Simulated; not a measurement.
Results of a calculation; reference values are marked as such.
Fr4+, 83 electrons, occupied as [Hg] 6p3 (the NIST ground configuration). Code: a radial shooting solver on a logarithmic mesh with Libxc functionals. Model: scalar-relativistic Kohn-Sham, exchange-only LDA, spin-polarised, spherical densities, finite nucleus; open shells are filled with parallel spins first (spin-orbit coupling, left out, can overturn this in heavy ions); Fermi nuclear charge, rms radius 5.6951 fm.

Local quantities along the radius. ELF = 1/(1 + alpha^2) is the electron localisation function; alpha = (tau - tau_W)/tau_unif compares the Pauli kinetic energy density with that of the uniform gas (summed over spins); 4 pi r^2 rho is in e/bohr; s = |grad rho|/(2 (3 pi^2)^(1/3) rho^(4/3)) is the reduced gradient; -r V(r) is the screened charge that the Kohn-Sham potential of spin up presents (atomic units). tau is taken from the large components.

r (bohr)     ELF    alpha  4 pi r^2 rho       s  -r V(r)
0.0005778  1.000  0.01887         7.574   1.243    86.67
0.000783   1.000  0.02024         11.73   1.046    86.54
0.001061   1.000  0.02231         17.91  0.8954    86.38
0.001438   0.999  0.02545         26.84  0.7840    86.15
0.001949   0.999  0.03036         39.25  0.7057    85.84
0.002642   0.999  0.03834         55.58  0.6558    85.43
0.003609   0.997  0.05257         75.89  0.6312    84.86
0.004891   0.994  0.07859         96.91  0.6319    84.11
0.006629   0.983   0.1321         114.6  0.6567    83.14
0.008984   0.940   0.2537         123.3  0.7012    81.88
0.01218    0.772   0.5438         119.9  0.7384    80.27
0.0165     0.452    1.100         110.7  0.6779    78.21
0.02236    0.339    1.396         112.6  0.4461    75.64
0.03031    0.536   0.9311         137.2  0.2842    72.44
0.04108    0.733   0.6030         165.2  0.3358    68.55
0.05567    0.652   0.7304         159.2  0.4576    63.91
0.07605    0.365    1.320         133.5  0.3953    58.35
0.1031     0.510   0.9810         146.4  0.2059    52.19
0.1397     0.709   0.6410         156.0  0.3373    45.44
0.1893     0.408    1.205         108.9  0.4664    38.34
0.2566     0.418    1.179         98.66  0.1639    31.12
0.3477     0.717   0.6286         108.3  0.2964    24.19
0.4713     0.496    1.009         63.50  0.5487    18.30
0.6387     0.363    1.324         35.31  0.3841    13.63
0.8656     0.663   0.7122         27.80  0.4293    9.998
1.173      0.489    1.023         14.79  0.6714    7.441
1.59       0.447    1.112         6.817  0.7393    5.958
2.172      0.721   0.6223         2.954   1.098    5.168
2.944      0.579   0.8527        0.6896   2.483    4.686
3.99       0.078    3.442       0.05470   7.800    4.318
5.407      0.001    38.94      0.001026   38.02    4.094

On this mesh the ELF has minima near r = 0.022, 0.076, 0.22, 0.55, 1.4 bohr, which separate the shells, and maxima near 0.048 (0.73), 0.14 (0.71), 0.35 (0.72), 0.87 (0.66), 2.2 (0.72).

Self-consistent cycle (total energy in hartree, residual of the potential): 1: -24188.45605, 3e+01; 2: -24216.34035, 1e+01; 3: -24223.54106, 1e+00; 4: -24223.27725, 9e-01; 5: -24223.32932, 3e-02; 6: -24223.33310, 8e-03; 7: -24223.33315, 2e-03; 8: -24223.33319, 1e-03; 9: -24223.33319, 3e-05; 10: -24223.33319, 2e-05; 11: -24223.33319, 6e-06; 12: -24223.33319, 8e-07; 13: -24223.33319, 2e-08; 14: -24223.33319, 4e-09.

Time and hardware: the run behind this took 0.49 s on one thread (processor not recorded).
